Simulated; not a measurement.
Task: The mean radii <r> (bohr) of the occupied orbitals of an atom or ion are listed with their occupations. Calculated with a radial shooting solver on a logarithmic mesh with Libxc functionals: scalar-relativistic Kohn-Sham, PBE, spin-unpolarised, spherical densities, point nucleus.

| orbital | occ. | <r> |
|---|---|---|
| 1s | 2 | 0.01176 |
| 2s | 2 | 0.04937 |
| 2p | 6 | 0.04751 |
| 3s | 2 | 0.1277 |
| 3p | 6 | 0.1345 |
| 3d | 10 | 0.1229 |
| 4s | 2 | 0.2730 |
| 4p | 6 | 0.2981 |
| 4d | 10 | 0.3066 |
| 4f | 14 | 0.2933 |
| 5s | 2 | 0.5297 |
| 5p | 6 | 0.5846 |
| 5d | 3 | 0.6318 |

Name the element and its charge.

Result: Z = 101, mendelevium, charge +30: Md30+ in [Xe] 4f14 5d3. The 1s radius gives Z: for a bare nucleus <r> = (2 gamma + 1)/(2Z) with gamma = sqrt(1 - (Z/c)^2), 0.01164 bohr for Z = 101, and screening makes it slightly larger (0.01176 here). The occupations add up to 71, and the charge is Z minus that.

The calculation behind this took 0.17 s of wall time on one thread (processor not recorded).
